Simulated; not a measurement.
All-electron atom: the terbium ion Tb+ in [Xe] 4f9 6s1 (the NIST ground configuration). Calculated with a radial shooting solver on a logarithmic mesh with Libxc functionals: scalar-relativistic Kohn-Sham, r2SCAN, spin-polarised, spherical densities, finite nucleus; open shells are filled with parallel spins first (spin-orbit coupling, left out, can overturn this in heavy ions); meta-GGA in the generalised Kohn-Sham scheme; Fermi nuclear charge, rms radius 5.06 fm.

Unscreened Slater integrals over Kohn-Sham orbitals (cm^-1). They are taken over the spin-up orbitals.

| integral | value |
|---|---|
| F0(6s,6s) | 52718 |
| F0(6s,4f) | 68141 |
| G3(6s,4f) | 2487.4 |
| F0(6s,5p) | 65313 |
| G1(6s,5p) | 4860.3 |
| F0(6s,5s) | 66298 |
| G0(6s,5s) | 2554.9 |
| F0(4f,4f) | 236420 |
| F2(4f,4f) | 109480 |
| F4(4f,4f) | 68161 |
| F6(4f,4f) | 48893 |
| F0(4f,5p) | 151840 |
| F2(4f,5p) | 52807 |
| G2(4f,5p) | 29082 |
| G4(4f,5p) | 22006 |
| F0(4f,5s) | 171630 |
| G3(4f,5s) | 33598 |
| F0(5p,5p) | 127370 |
| F2(5p,5p) | 68328 |
| F0(5p,5s) | 136920 |
| G1(5p,5s) | 91105 |
| F0(5s,5s) | 149550 |

Derived for the open shells (J is the average intra-shell exchange parameter used in DFT+U). 4f: F4/F2 = 0.623, F6/F2 = 0.447, J = (286 F2 + 195 F4 + 250 F6)/6435 = 8831 cm^-1.

The run behind this took 0.31 s on one thread (processor not recorded).
